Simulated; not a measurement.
`C[O][SnH]([SH])[Cl]` + HCl → `C[O][SnH]([Cl])[Cl]` + H₂S at 298.15 K and 1 bar (ligand exchange at the Sn–S bond).

Computed with an electronic-structure code on PBE0-D4/def2-TZVP structures; ΔE is electronic, products minus reactants. CCSD(T)/CBS adds triple-zeta CCSD(T) − MP2 to the extrapolated MP2 energy (def2 sets, frozen cores). This one scheme is used for every species. def2 core potentials past Kr. For Sn outer-core shells are correlated without core-valence functions, which leaves a few kJ/mol of doubt a bond. Each species was taken in one conformer, which may not be the lowest.

```csv
species,CCSD(T)/CBS energy (Eh),H − E (kJ/mol),S (J/(mol·K))
`C[O][SnH]([SH])[Cl]`,-1187.88866,180.9,407.9
HCl,-460.38127,26.6,186.8
`C[O][SnH]([Cl])[Cl]`,-1249.30688,158.0,392.6
H₂S,-398.97279,49.9,205.7
```

H − E and S are ideal-gas, rigid-rotor, harmonic terms from PBE0-D4/def2-TZVP, for one conformer and one mirror image of each species. 1 Eh = 2625.50 kJ/mol, R = 8.31446 J/(mol·K).

Question: By hand: ΔE, ΔH, ΔS and ΔG.

Answer: ΔE = (-1249.30688) + (-398.97279) − (-1187.88866) − (-460.38127) = -0.00974 Eh = -25.6 kJ/mol. Δ(H − E) = 158.0 + 49.9 − 180.9 − 26.6 = 0.4, so ΔH = -25.2 kJ/mol. ΔS = 392.6 + 205.7 − 407.9 − 186.8 = 3.6 J/(mol·K). ΔG = -25.2 − 298.15 × (3.6)/1000 = -26.3 kJ/mol.

Question: By hand: the equilibrium constant, and the temperature at which ΔG would vanish if ΔH and ΔS stayed fixed.

Answer: log₁₀ K = −ΔG/(RT ln 10) = 4.6. ΔH and −TΔS have one sign here, so there is no such temperature.

The number of gas molecules stays the same, so ΔS is small and ΔH decides. A doubt of 5 kJ/mol in ΔE shifts log₁₀ K by 0.9 here. Other conformers and mirror images would add mixing entropy, several J/(mol·K) or more a flexible species. Modes under 60 cm⁻¹, often nearly free rotors, make the harmonic entropy too high. These are equilibria of isolated gas molecules and say nothing of rates. Largest T1 diagnostic: 0.013 (customary marks: 0.02 for closed shells, 0.045 for open ones).

ΔS is within the doubt of such terms, so its sign, and with it that verdict, could turn.

Wall times of runs on species here (2 to 10 atoms): PBE0-D4/def2-TZVP relaxation (4 runs), 0.6 to 42 s each; PBE0-D4/def2-TZVP vibrational analysis (4 runs), 1.5 s to 3.1 min each. They ran on 2 to 4 threads of Arm Neoverse V1 (where recorded). Some hosts were shared with other jobs. The program was a development build.
